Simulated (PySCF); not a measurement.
C2H7BrO2Si, singlet, at a GFN2-xTB geometry.

PySCF was given this input:
```python
from pyscf import gto, scf, mcscf
import numpy

mol = gto.M(
    atom='''
C    -2.690252    0.144246    0.208446
C    -1.574116    0.587635    1.149310
Si    0.099253    0.744957    0.289684
O    -0.050841    1.792796   -0.922415
O     1.335868    1.244313    1.216191
Br    0.679826   -1.244373   -0.531952
H    -2.799445    0.852893   -0.608907
H    -2.473604   -0.834654   -0.215058
H    -3.637442    0.082098    0.740631
H    -1.835786    1.551435    1.587858
H    -1.503010   -0.122721    1.976557
H     0.704887    2.170924   -1.365054
H     1.666941    0.735516    1.949970
''',
    basis='sto-3g',
    charge=0,
    spin=0,
    verbose=4,
)

mf = scf.RHF(mol)
mf.kernel()
mc = mcscf.CASSCF(mf, 4, 4)
mc.fix_spin_(ss=0.0)
mc.kernel()
occ = numpy.linalg.eigvalsh(mc.fcisolver.make_rdm1(mc.ci, mc.ncas, mc.nelecas))[::-1]
ss = mc.fcisolver.spin_square(mc.ci, mc.ncas, mc.nelecas)[0]
print('natural occupations', occ.round(4), ' <S^2>', round(ss, 4))
```

Question: What does this run give for the SCF-reference dipole moment, SCF-reference Mulliken (on the basis functions themselves) charges in atom order, natural occupations of the active orbitals, total energy, number of basis functions, SCF-reference HOMO-LUMO gap?

Answer: 
The SCF-reference dipole moment is 2.21 D, the SCF-reference Mulliken (on the basis functions themselves) charges in atom order is C1 -0.18, C2 -0.29, Si3 1.13, O4 -0.52, O5 -0.52, Br6 -0.32, H7 0.06, H8 0.06, H9 0.06, H10 0.06, H11 0.05, H12 0.20, H13 0.20 and the natural occupations of the active orbitals comes out as 1.98, 1.98, 0.02, 0.02. The total energy comes out as -3056.9800 Eh, the number of basis functions is 54 and the SCF-reference HOMO-LUMO gap is 17.94 eV.

Question: Roughly what does it cost on one core?

Answer: roughly 11 core-seconds.
